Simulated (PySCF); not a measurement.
Trends in electronic spectra. Method: TDDFT PBE0/def2-SVPD, vertical, gas phase, core orbitals frozen in the response, def2 core potentials past Kr (PySCF 2.14.0, density-fitted response routines). Geometries: PBE0-D3(BJ)/def2-SVP; one conformer of each isolated species. Triplets are in the Tamm–Dancoff approximation. Atoms past krypton carry core potentials; spin–orbit coupling is left out.

Task: Rank by computed LUMO energy, highest first.
A. `C[C](C)(C)[GeH2][Cl]`
B. `[Cl][Nb]([Cl])([Cl])=[Se]`
C. `Cc1ccc(Cl)cc1`
D. `OB(O)[SiH2]Cl`
E. `O=C1COC1`
F. `[O+]#[C-]->[Ru+]1234([I])(<-[C-]#[O+])<-[cH]5[cH]->1[cH]->2[cH-]->3[cH]->45`
G. `O=C1CCO1`

Result: G (-0.02 eV), A (-0.20 eV), C (-0.60 eV), D (-0.80 eV), E (-1.19 eV), F (-1.93 eV), B (-3.55 eV).

| SMILES | LUMO (eV) | α (au) | T1 (eV) | S1 (eV) | gap (eV) | S1 mainly |
| --- | --- | --- | --- | --- | --- | --- |
| O=C1CCO1 | -0.02 | 40.6 | 5.48 | 6.02 | 8.33 | H→L (98%) |
| C[C](C)(C)[GeH2][Cl] | -0.20 | 94.8 | 6.07 | 6.42 | 7.70 | H→L (96%) |
| Cc1ccc(Cl)cc1 | -0.60 | 96.2 | 3.89 | 5.13 | 6.32 | H→L (74%) |
| OB(O)[SiH2]Cl | -0.80 | 64.7 | 5.13 | 6.02 | 7.37 | H→L (97%) |
| O=C1COC1 | -1.19 | 41.3 | 3.81 | 4.40 | 6.68 | H→L (99%) |
| [O+]#[C-]->[Ru+]1234([I])(<-[C-]#[O+])<-[cH]5[cH]->1[cH]->2[cH-]->3[cH]->45 | -1.93 | 150.0 | 2.44 | 2.84 | 4.31 | H→L (96%) |
| [Cl][Nb]([Cl])([Cl])=[Se] | -3.55 | 112.7 | 2.47 | 2.95 | 4.57 | H→L (56%) |

H and L stand for HOMO and LUMO.

Time and hardware: 7 timed runs behind this (TDDFT PBE0/def2-SVPD; inputs of 5 to 17 atoms) needed 27 s to 21 min of wall time each (median 43 s), on one thread of Arm Neoverse V1 or Intel Xeon at 2.5 GHz (where recorded). Some hosts were shared with other jobs.
